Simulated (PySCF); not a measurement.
## A series of derivatives of [SiH3][Si]([SiH3])([SiH3])Cl

Parent skeleton `[SiH3:1][Si:2]([SiH3:3])([SiH3:4])[Cl:5]`; one hydrogen on atom 1 is replaced by X. Hydrogens on one atom are averaged.

- shieldings: GIAO PBE0/pcSseg-1
- GFN2-xTB structure
- program: PySCF 2.14
- non-relativistic Hamiltonian, isolated molecule, one conformer, fast rotation and ring inversion assumed for equivalent nuclei

References, each an isolated molecule treated in the same way: ²⁹Si and ¹H vs TMS; HCl for ³⁵Cl.

Parent (X = H): Si1 -104.1, Si2 -12.9, Si3/Si4 -104.1, Cl5 -106.4, H(Si1) 3.76, H(Si3)/H(Si4) 3.76 ppm. Effects are Δδ = δ(X) − δ(H), positive for deshielding.

Task: Order these by the shift of H(Si1), most shielded first.
A. X = OSiH3
B. X = CHF2
C. X = CH2OCH3
D. X = propynyl
E. X = COCH3

Result: B (+0.56 ppm), C (+0.78 ppm), D (+0.91 ppm), E (+1.18 ppm), A (+1.97 ppm).

Task: Order these by the shift of Si1, most shielded first.
A. X = COCH3
B. X = OSiH3
C. X = F
D. X = CHF2
E. X = propynyl
F. X = CH2OCH3

Result: E (+11.0 ppm), D (+37.1 ppm), F (+43.8 ppm), A (+46.6 ppm), B (+75.4 ppm), C (+109.6 ppm).

Task: Order these by the shift of Si3/Si4, most shielded first.
A. X = propynyl
B. X = CH2OCH3
C. X = CHF2
D. X = F

Result: A (-1.5 ppm), D (+1.2 ppm), B (+4.3 ppm), C (+7.2 ppm).

Time and hardware: 7 timed runs behind this (PBE0/pcSseg-1 NMR shielding; inputs of 14 to 21 atoms) needed 20 to 76 s of wall time each (median 52 s), on one thread of Arm Neoverse V1. The hosts were shared with other jobs.
